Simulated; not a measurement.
A made-up structure of C$_{2}$H$_{5}$NSi, closed shell:

```xyz
9
angstrom
C -0.1188 1.4607 -0.9347
Si 0.1621 -0.0549 0.0882
N 1.2747 -0.8505 0.9519
C -0.0933 -1.6105 0.9548
H 0.8060 2.0389 -0.9776
H -0.6407 1.0996 -0.1096
H -0.4219 1.1797 -1.9450
H -0.5997 -1.6623 1.9186
H -0.0987 -2.5698 0.4371
```

It is relaxed with PBE-D4/def2-SVP and then PBE0-D4/def2-TZVP. Atoms count as bonded within 1.22 times the sum of their covalent radii (H–H: 0.88 Å). The end point is not checked to be a true minimum.

Q: Does its bonding change? (A judgement: the text doesn't fix the answer.)

A: By the calculation: Yes. Formed: none; broken: Si2–C4, Si2–H6.

Where it ends: The first stage lowers the energy by 5.18 eV in 30 steps. It ends as C₂H₅NSi ([CH2][N][Si][CH3]):
```
9
angstrom
C -0.0284 1.3171 -0.9360
Si 0.7805 -0.3978 -1.1638
N 0.2878 -1.0795 0.2783
C 0.0087 -1.7365 1.3026
H 0.5116 1.8725 -0.1618
H -1.0734 1.2395 -0.6258
H 0.0261 1.8917 -1.8629
H 0.6472 -1.7165 2.1926
H -0.8904 -2.3597 1.3606
```

Labels in which every atom is bracketed show which atoms are joined, not bond orders.

For scale, one of the runs: PBE0-D4/def2-TZVP relaxation, 160 basis functions, launched by `dft run in.yaml --threads 2 --pin off --events-out ev --progress --plain --max-ram 4352MiB`. Hardware: 2 CPU threads of an Intel Xeon Platinum 8259CL, shared host. Wall time about 3.5 min.
